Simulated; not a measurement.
Reactions of `N[Si](O)(Cl)Cl`.

Isolated molecules relaxed with PBE0-D4/def2-TZVP; ΔE leaves out vibrations. CCSD(T)/CBS adds triple-zeta CCSD(T) − MP2 to the extrapolated MP2 energy (def2 sets, frozen cores). This one scheme is used for every species. DFT in def2-TZVPP. One conformer a species, not always the lowest.

```
                                                                                 reaction  PBE0-D4 (eV)
                     `N[Si](O)(Cl)Cl` + `[SiH3][SiH3]` → `O[SiH](Cl)Cl` + `N[SiH2][SiH3]`          0.35
                          `N[Si](O)(Cl)Cl` + `C=NC(C)=N` → `C[Si](N)(Cl)Cl` + `C=NC(=N)O`          0.79
                                 `N[Si](O)(Cl)Cl` + `C#CCO` → `N[SiH](O)Cl` + `C#CC(O)Cl`          1.59
            `N[Si](O)(Cl)Cl` + `C=C[Si](O)(Cl)Cl` → `O[Si](Cl)(Cl)Cl` + `C=C[Si](N)(O)Cl`          0.17
                                           `N[Si](O)(Cl)Cl` + NH₃ → `N[Si](N)(O)Cl` + HCl          0.30
                              `N[Si](O)(Cl)Cl` + `CCCCCCC` → `CC[Si](N)(O)Cl` + `CCCCCCl`          1.13
`N[Si](O)(Cl)Cl` + `N[SiH](F)[Si](N)(Cl)Cl` → `N[Si](Cl)(Cl)[Si](N)(Cl)Cl` + `N[SiH](O)F`         -0.07
                                      `N[Si](O)(Cl)Cl` + `C=C` → `C=C[Si](O)(Cl)Cl` + NH₃          0.53
                   `N[Si](O)(Cl)Cl` + `N[SiH](Cl)Cl` → `N[Si](Cl)(Cl)[Si](N)(Cl)Cl` + H₂O          1.03
```

(1) Give the CCSD(T)/CBS values in the same order. (Best estimate.)

Largest T1 diagnostic: 0.015, for `C=NC(=N)O`.

Results:

(1) The program gave: 0.33, 0.95, 1.61, 0.17, 0.28, 1.17, -0.09, 0.56, 1.17 eV.

Wall times of runs on species here (2 to 23 atoms): PBE0-D4/def2-TZVPP single point (25 runs), 0.2 to 12 s each on 2 to 4 threads, plus one NVIDIA H100 GPU for 6 of the runs; PBE0-D4/def2-TZVP vibrational analysis (16 runs), 0.8 s to 2.9 min each on 2 to 4 threads, plus one NVIDIA H100 GPU for 2 of the runs. They ran on various AMD EPYC, Arm Neoverse and Intel Xeon processors (where recorded). Some hosts and some GPUs were shared with other jobs. The program was a development build.
